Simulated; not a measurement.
Reaction (formal exchange of groups at a Ga–C bond): `C[CH](C)[Ga]([SH])[SH]` + `SS` → `[SH][Ga]([SH])[SH]` + `CC(C)S`

Calculated with an electronic-structure code (gas phase, PBE0-D4/def2-TZVP geometries, no zero-point term in ΔE). CCSD(T)/CBS adds triple-zeta CCSD(T) − MP2 to the extrapolated MP2 energy (def2 sets, frozen cores). This one scheme is used for every species. Functionals use def2-TZVPP. B3LYP here is the variant with VWN-RPA as its local correlation; programs differ in this. HSE06 is defined as in plane-wave codes. For Ga outer-core shells are correlated without core-valence functions, which leaves a few kJ/mol of doubt a bond. Scalar relativity is left out up to krypton. Each species was taken in one conformer, which may not be the lowest.

`C[CH](C)[Ga]([SH])[SH]`:

Cartesian coordinates in Å:
```
C 0.260 0.374 -1.724
C 0.259 0.634 -0.220
C -1.004 1.350 0.234
Ga 0.575 -1.048 0.775
S -0.691 -1.774 2.434
S 2.269 -2.362 0.246
H 0.164 1.315 -2.277
H -0.580 -0.261 -2.024
H 1.177 -0.115 -2.061
H 1.126 1.261 0.021
H -1.898 0.748 0.046
H -1.133 2.293 -0.309
H -0.984 1.589 1.301
H -1.531 -0.727 2.370
H 1.992 -3.278 1.188
```

`SS`:

Cartesian coordinates in Å:
```
S -0.171 -1.083 0.253
S 0.952 0.569 -0.188
H -1.004 -0.527 1.153
H 0.222 1.040 -1.218
```

`[SH][Ga]([SH])[SH]`:

Z-matrix (Å, degrees):
```
Ga
S 1 2.195
S 1 2.193 2 117.2
S 1 2.198 2 123.6 3 -179.9
H 2 1.343 1 94.1 3 -180.0
H 3 1.344 1 93.4 2 -179.9
H 4 1.343 1 94.4 2 -0.0
```

`CC(C)S`:

Z-matrix (Å, degrees):
```
C
C 1 1.518
H 1 1.090 2 111.4
H 1 1.094 2 110.6 3 120.1
H 1 1.094 2 110.4 3 -120.8
C 2 1.518 1 112.3 3 178.7
S 2 1.822 1 111.9 3 -54.5
H 2 1.095 1 109.0 3 57.8
H 6 1.094 2 110.6 1 61.2
H 6 1.095 2 110.4 1 -57.9
H 6 1.090 2 111.4 1 -178.7
H 7 1.344 2 96.4 1 -63.5
```

```csv
level,ΔE (kcal/mol),difference from CCSD(T)/CBS
LDA (SPW92),-23.6,0.8
PBE-D4,-22.7,1.7
revPBE-D4,-22.7,1.7
BLYP-D4,-22.3,2.1
r2SCAN-D4,-25.1,-0.7
B97M-V,-26.0,-1.6
PBE0-D4,-24.4,0.0
B3LYP-D4,-23.8,0.6
r2SCANh-D4,-25.4,-1.0
r2SCAN0-D4,-25.9,-1.5
HSE06-D4,-24.4,0.0
CAM-B3LYP-D4,-24.8,-0.4
ωB97X-V,-25.3,-0.9
ωB97M-V,-24.8,-0.4
B2PLYP,-25.5,-1.1
PBE,-23.2,1.2
revPBE,-23.0,1.4
BLYP,-23.0,1.4
r2SCAN,-25.3,-0.9
PBE0,-24.9,-0.5
r2SCAN0,-26.2,-1.8
HSE06,-24.9,-0.5
CAM-B3LYP,-25.3,-0.9
LC-ωPBE,-25.5,-1.1
RPA@PBE/def2-TZVPP,-24.5,-0.1
HF/def2-SVP,-31.8,-7.4
MP2/def2-SVP,-32.2,-7.8
CCSD/def2-SVP,-31.1,-6.7
CCSD(T)/def2-SVP,-31.1,-6.7
HF/def2-TZVPP,-29.2,-4.8
MP2/def2-TZVPP,-26.6,-2.2
SCS-MP2/def2-TZVPP,-26.3,-1.9
CCSD/def2-TZVPP,-26.0,-1.6
CCSD(T)/def2-TZVPP,-25.8,-1.4
HF/def2-QZVPP,-28.9,-4.5
MP2/def2-QZVPP,-25.6,-1.2
SCS-MP2/def2-QZVPP,-25.6,-1.2
HF/CBS(def2),-28.9,-4.5
MP2/CBS(def2),-25.1,-0.7
CCSD/CBS(def2),-24.6,-0.2
CCSD(T)/CBS,-24.4,0
```

Largest T1 diagnostic among the species: 0.012.

At CCSD(T), def2-SVP lies −6.7 kcal/mol from the extrapolated value and def2-TZVPP −1.4 kcal/mol. Leaving LDA and LC-ωPBE aside and taking each functional with its dispersion term where it has one, the values, not all of them listed here, spread over 4.2 kcal/mol, from PBE-QIDH to BLYP-D4.

CCSD(T)/CBS has its own doubt, a few kJ/mol and more with outer-core shells, so smaller differences from it don't rank the levels.

Wall-clock times of runs on species here (4 to 15 atoms): BLYP-D4/def2-TZVPP single point (4 runs), 0.55 to 2.6 s each on 2 to 4 threads, plus one NVIDIA H100 GPU for one of the runs; PBE0-D4/def2-TZVPP single point (4 runs), 0.65 to 2.5 s each on 2 to 4 threads, plus one NVIDIA H100 GPU for one of the runs; r2SCAN-D4/def2-TZVPP single point (4 runs), 1.5 to 3.2 s each on 2 to 4 threads, plus one NVIDIA H100 GPU for one of the runs; B3LYP-D4/def2-TZVPP single point (4 runs), 0.85 to 3.1 s each on 2 to 4 threads, plus one NVIDIA H100 GPU for one of the runs; MP2/def2-QZVPP single point (3 runs), 10 to 14 s each on 2 to 4 threads, plus one NVIDIA H100 GPU for one of the runs; PBE0-D4/def2-TZVP vibrational analysis (4 runs), 11 s to 3.3 min each on 2 to 4 threads, plus one NVIDIA H100 GPU for one of the runs. They ran on AMD EPYC 7R13 or Arm Neoverse V2 (where recorded). Some hosts and some GPUs were shared, and the program was a development build.
